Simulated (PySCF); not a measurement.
This script is equivalent to a calculation on Cm⁸⁷⁺ (curium, charge +87).

```python
from pyscf import gto, scf, dft, mp, cc
mol = gto.M(atom="Cm 0 0 0", charge=87, spin=1, symmetry="D2h",
            basis=gto.etbs([(0, 18, 77, 2.2), (1, 13, 100, 2.2), (2, 5, 380, 2.4), (3, 5, 570, 2.4), (4, 4, 850, 2.4)]),
            nucmod="G")
mf = scf.UHF(mol).sfx2c1e()
mf.irrep_nelec = {'Ag': (2, 2), 'B1u': (1, 1), 'B2u': (1, 1), 'B3u': (1, 0)}
mf.kernel()
```

Task: What total energy does it give?

Result: -18943.93254 hartree (calculated).

Task: Which occupied shell lies highest, and where?

Result: 2p β, at -29596.6 eV.

Task: What is ⟨S²⟩, and what would a pure spin state give?

Result: 0.750, against 0.75.

Spin-orbit coupling, absent here, splits the open shell strongly.
